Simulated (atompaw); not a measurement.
# What one change does to a pseudopotential (protactinium, PAW (atompaw))

| Property | Result |
| --- | --- |
| Element | Pa |
| Generator | atompaw 4.2.0.5 |
| Type | PAW |
| Functional | PBE |
| Relativity | scalar-relativistic |
| Frozen core | [Rn] |
| Valence charge | 5 |
| Reference configuration | 5f2 6d1.5 7s1.5 7p0 |
| Partial waves | 7s (bound): rc 3.00 bohr; 7s channel at 2.05 Ry: rc 3.00 bohr; 7p (bound, empty): rc 3.00 bohr; 7p channel at 1.95 Ry: rc 3.00 bohr; 6d (bound): rc 3.00 bohr; 6d channel at 2.15 Ry: rc 3.00 bohr; 5f (bound): rc 3.00 bohr; 5f channel at 4.7 Ry: rc 3.00 bohr |
| Local potential | vpsmatchnc scheme with l = 4 at 0 Ry, radius 2.25 bohr |
| Core correction | smooth core density matched at 2.90 bohr |
| Augmentation charge | sinc compensation charge, radius 2.95 bohr; PAW radius 3.00 bohr; waves and projectors: custom polynom gramschmidtortho |

All-electron outer shells of the reference configuration (PBE, scalar-relativistic, ld1.x):

```tsv
shell	level (eV)	outermost node (bohr)	outermost maximum (bohr)
6s	-45.23	0.80	1.39
6p	-22.00	0.91	1.65
7s	-3.99	1.80	3.58
6d	-2.13	1.10	2.49
5f	-1.94	0.45	1.11
7p	-1.10	2.28	5.15
```

Change: augmentation sinc compensation charge, radius 2.95 bohr; PAW radius 3.00 bohr; waves and projectors: custom polynom2 7 10 vanderbiltortho.

Cutoffs: the cutoffs (Ry, on a coarse ladder) from which the occupation-weighted sum of valence levels, in a spherical-Bessel basis at the reference potential, stays within 10 and 1 mRy of its value at 400 Ry; they do not see the model core or the augmentation charge, which bear on the density cutoff.

Question: What does the change do?

Answer: The potential gets harder (12 Ry and 21 Ry → 15 Ry and 35 Ry); both files keep a bound ghost (p, s); the range in which the p phases agree widens (upper end 0.8 → at the end of the scan); the range in which the d phases agree narrows (upper end 3.3 → 1.6).

```csv
quantity,base,changed
"cutoff, loose",12 Ry,15 Ry
"cutoff, tight",21 Ry,35 Ry
loose cutoff by channel (10 mRy a level),"s 6 Ry, d 8 Ry, f 12 Ry","s 6 Ry, d 10 Ry, f 15 Ry"
bound ghosts,"s, p","s, p"
s: phases at 3.01 bohr within 0.05 rad from the reference energy up to (Ry; the scan ends near 5),4.8,4.2
p: phases at 3.01 bohr within 0.05 rad from the reference energy up to (Ry; the scan ends near 5),0.8,to the end of the scan
d: phases at 3.01 bohr within 0.05 rad from the reference energy up to (Ry; the scan ends near 5),3.3,1.6
f: phases at 3.01 bohr within 0.05 rad from the reference energy up to (Ry; the scan ends near 5),0.5,-0.0
lowest overlap eigenvalue by channel,"s 0.21, p 0.66, d 0.92, f 0.98","s 0.12, p 0.62, d 0.84, f 1.00"
```

 A true bound ghost makes a file unfit for plane-wave use even where its test errors are small: the radial tests pick states by their node count and pass the ghost by. The cutoffs see the waves, projectors and local potential, not the compensation charge or the core.

Two timed runs behind this took 12 s of wall time each, on one thread (processor not recorded).
